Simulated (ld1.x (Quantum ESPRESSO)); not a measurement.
## Transferability test, ultrasoft potential for fluorine (F)

* Element: fluorine
* Generator: ld1.x (Quantum ESPRESSO) 7.5
* Type: ultrasoft
* Functional: Wu–Cohen
* Relativity: scalar-relativistic
* Frozen core: [He]
* Valence charge: 7
* Reference configuration: 2s2 2p3 (charge +2)
* Partial waves: 2s (bound): rcut 0.75, rcutus 0.85 bohr; 2s channel at -3.05 Ry: rcut 0.75, rcutus 0.85 bohr; 2p (bound): rcut 1.25, rcutus 1.60 bohr; 2p channel at -2.1 Ry: rcut 1.25, rcutus 1.60 bohr; 3d channel at 0.35 Ry: rcut 1.05, rcutus 1.35 bohr
* Local potential: all-electron potential smoothed inside 0.75 bohr (lloc = -1)
* Core correction: Bessel-smoothed model core, default radius (core density twice the valence density)
* Augmentation charge: PSQ, inside the norm-conserving radii

Energies are relative to the spin-unpolarised reference configuration 2s2 2p3; without spin polarisation the order of configurations can differ from experiment. The frozen-core shift is the all-electron ΔE with the core orbitals held at their reference shape minus the fully relaxed ΔE.

Its overlap operator is not positive definite in a basis up to 400 Ry (lowest eigenvalue p -0.30), so the file is unfit for use: the generalised eigenproblem breaks down once the basis is large enough, and its test numbers describe a broken file.

```
valence configuration  charge  ΔE all-electron (eV)  error AE − PS (meV)  frozen-core shift (meV)
              2s2 2p5       0               -57.752                 +344                     +0.8
              2s2 2p4      +1               -38.378                  +89                     +0.4
              2s2 2p2      +3                60.635                  +50                     +1.6
              2s1 2p6       0               -39.069                 +437                     +0.9
              2s2 2p1      +4               146.426                 +135                      +11
            2s2 2p4.5    +0.5               -50.218                 +201                     +0.7
            2s2 2p5.3    -0.3               -60.413                 +435                     +0.9
```

The ghost test of this file was not conclusive.

Run time: the run behind this took 1.3 s of wall time on one thread (processor not recorded).
